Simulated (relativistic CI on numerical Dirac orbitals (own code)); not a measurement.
## Fm²⁹⁺: sensitivity of the levels to the model

Base calculation: Dirac-Coulomb-Breit CI, separate exchange-only KLI orbitals for each configuration, a model potential for QED, unscaled Slater integrals.

Configuration list (outside the closed core [Kr] 4d10 4f14): 5s²5p⁶5d³, 5s²5p⁶5d²5f, 5s²5p⁵5d⁴, 5s²5p⁶5d²6s, 5s²5p⁶5d²5g, 5s5p⁶5d⁴, 5s²5p⁵5d³5f, 5s²5p⁶5d²6p, 5s²5p⁶5d5f6s, 5s²5p⁵5d³5g, 5s5p⁶5d³5f, 5s²5p⁶5d6s6p, 5s²5p⁶5d²6d, 5s²5p⁵5d³6s, 5s²5p⁶5d5f5g, 5s5p⁶5d³5g, 5s²5p⁶5d²6f, 5s²5p⁶5d²7s, 5s²5p⁶5d5g6p, 5s²5p⁶5d²7p, 5s²5p⁶5d²6g, 5s²5p⁶5d²7d, 5s5p⁶5d²5f6s, 5s²5p⁶5d5f², 5s²5p⁶5f³, 5s²5p⁶5f²6s, 5s²5p⁶5f²5g, 5s²5p⁵5d5f³, 5s²5p⁶5d6s², 5s²5p⁶5f6s², 5s²5p⁶5g6s², 5s²5p⁵5d5f6s², 5s²5p⁶5d6p², 5s²5p⁶5f6p², 5s²5p⁶6s6p², 5s²5p⁶5g6p², 5s²5p⁵5d5f6p². Double excitations out of closed p, d and f shells are left out; levels of such configurations are missing from the list, as are those of other unlisted configurations, and high levels can miss mixing partners. These lack a partner that the ground configuration has and come out too high: 5s²5p⁶5d²6p, 5s²5p⁵5d³5g, 5s5p⁶5d³5f, 5s²5p⁶5d²6d, 5s²5p⁵5d³6s.

Variants: (1) valence Slater integrals scaled by 0.9; (2) non-relativistic limit; (3) one mean potential for all configurations. Shifts of the energy above 5s²5p⁶5d³ ⁴F3/2, in cm⁻¹, for the lowest level and the first level of each name with at least 55 % of one term (blank where a level changes its place among those of its configuration and J or its character, or is not in the variant):

```
           Level    Base   Δ(1)     Δ(2)  Δ(3)
 5s²5p⁶5d³ ⁴F3/2       0      0        0     0
 5s²5p⁶5d³ ⁴F5/2  134162  +1955  -134162   -33
 5s²5p⁶5d³ ⁴P1/2  158926   -526  -131145   -37
 5s²5p⁶5d³ ⁴F7/2  289241  +1677            -71
 5s²5p⁶5d³ ²P1/2  316487   -812  -272282   -76
5s²5p⁶5d³ ²H11/2  321044  -1188  -279293   -78
 5s²5p⁶5d³ ²F7/2  339728  -3130  -269555   -79
 5s²5p⁶5d³ ²D3/2  385635  -7448  -337654   -92
```

At this charge energies of transitions that change n are usually good to better than 1 %, and those within a shell (Δn = 0) to a few per cent. Terms inside the open d or f shell come out 10 to 20 % too wide with unscaled integrals.

Ionisation energy from the two ground configurations alone: base 871.321 eV. The NIST ASD value (theoretical) is 871 eV.

LS names give the leading component of a level, which can be under half, so a name can repeat, a term be missing and a line seem to break the LS rules.

Run times: 4 timed runs behind this took 7.9 to 9.7 s of wall time each, on one thread of Intel Xeon 6975P-C (Granite Rapids). The hosts were shared, so the times are rough.
